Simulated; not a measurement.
**Ligand exchange: C3H7Br + GeH3I → C3H7I + GeH3Br**

Species: C3H7Br (2-bromopropane) `CC(C)Br`, singlet; GeH3I `[GeH3][I]`, singlet; C3H7I (2-iodopropane) `CC(C)I`, singlet; GeH3Br `[GeH3][Br]`, singlet. The partners trade Br for I: C–Br and Ge–I bonds give way to C–I and Ge–Br.

Shapes, held fixed at every level: PBE0-D4/def2-TZVP. Programs: an electronic-structure code. The zero-point and thermal change to 298 K, harmonic and unscaled (PBE0-D4/def2-TZVP), is -0.3 kJ/mol.

```json
{"level": "SPW92/def2-TZVPP", "kind": "LDA", "ΔH(298 K) (kJ/mol)": "+0.9", "less CCSD(T)/def2-TZVPP": "+5.7"}
{"level": "PBE-D4/def2-TZVPP", "kind": "GGA", "ΔH(298 K) (kJ/mol)": "-1.4", "less CCSD(T)/def2-TZVPP": "+3.4"}
{"level": "B3LYP-D4/def2-TZVPP", "kind": "global hybrid", "ΔH(298 K) (kJ/mol)": "-2.6", "less CCSD(T)/def2-TZVPP": "+2.2"}
{"level": "wB97X-V/def2-TZVPP", "kind": "range-separated hybrid", "ΔH(298 K) (kJ/mol)": "-0.8", "less CCSD(T)/def2-TZVPP": "+4.0"}
{"level": "MP2/def2-SVP", "kind": "perturbation theory", "ΔH(298 K) (kJ/mol)": "-1.6", "less CCSD(T)/def2-TZVPP": "+3.2"}
{"level": "MP2/def2-TZVPP", "kind": "perturbation theory", "ΔH(298 K) (kJ/mol)": "-5.4", "less CCSD(T)/def2-TZVPP": "-0.6"}
{"level": "CCSD/def2-SVP", "kind": "coupled cluster or CI", "ΔH(298 K) (kJ/mol)": "-0.2", "less CCSD(T)/def2-TZVPP": "+4.6"}
{"level": "CCSD(T)/def2-TZVPP", "kind": "coupled cluster or CI", "ΔH(298 K) (kJ/mol)": "-4.8", "less CCSD(T)/def2-TZVPP": "0.0"}
```

The highest level, CCSD(T)/def2-TZVPP, gives ΔH(298 K) = -4.8 kJ/mol; the levels span -5.4 to +0.9. They disagree on the sign: 1 of 8 are positive. The column of differences is taken from that level and isn't an error. No measured value is set beside it here. For atoms past krypton def2 sets carry core potentials with scalar relativity. Relativity is left out for Br, Ge. Outer-core shells of Br, Ge, I are correlated, in sets that cover them unevenly.

Run times: 28 timed runs behind this (inputs of 5 to 11 atoms) took 0.4 s to 3.1 min of wall time each (median 3.1 s), on 4 threads of various Arm Neoverse and Intel Xeon processors. For example: PBE-D4/def2-TZVPP single point (4 runs), 0.7 to 2.6 s each; CCSD(T)/def2-SVP single point (4 runs), 1.1 to 7.5 s each; wB97X-V/def2-TZVPP single point (4 runs), 2.2 to 8 s each; CCSD(T)/def2-TZVPP single point (4 runs), 8 s to 3.1 min each. This isn't a like-for-like benchmark. The hosts were shared, so the times are rough. The program was a development build.
